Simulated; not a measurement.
The erbium ion Er4+, 64 electrons, occupied as [Xe] 4f9 6p1 (not the ground configuration). Method: Dirac Kohn-Sham, BLYP, spin-unpolarised, spherical densities, point nucleus; open shells fill j = l - 1/2 first; computed with a radial shooting solver on a logarithmic mesh with Libxc functionals.

Spin-orbit splittings of the eigenvalues, e(l+1/2) - e(l-1/2), with zeta = 2 splitting/(2l+1) and mean radii in bohr:

| shell | occ. | splitting (eV) | zeta (eV) | <r> j=l-1/2 | <r> j=l+1/2 |
|---|---|---|---|---|---|
| 2p | 6 | 917.0 | 611.4 | 0.07147 | 0.07875 |
| 3p | 6 | 192.5 | 128.3 | 0.2147 | 0.2284 |
| 3d | 10 | 42.05 | 16.82 | 0.2013 | 0.2056 |
| 4p | 6 | 43.91 | 29.27 | 0.5146 | 0.5453 |
| 4d | 10 | 8.076 | 3.230 | 0.5704 | 0.5810 |
| 4f | 9 | 1.300 | 0.3715 | 0.6944 | 0.7026 |
| 5p | 6 | 6.961 | 4.641 | 1.289 | 1.369 |
| 5d | 0 | 0.8150 | 0.3260 | 1.759 | 1.789 |
| 5f | 0 | 0.05105 | 0.01459 | 3.292 | 3.305 |
| 6p | 1 | 1.441 | 0.9604 | 2.948 | 3.082 |

Cost: the calculation behind this took 0.26 s of wall time on one thread (processor not recorded).
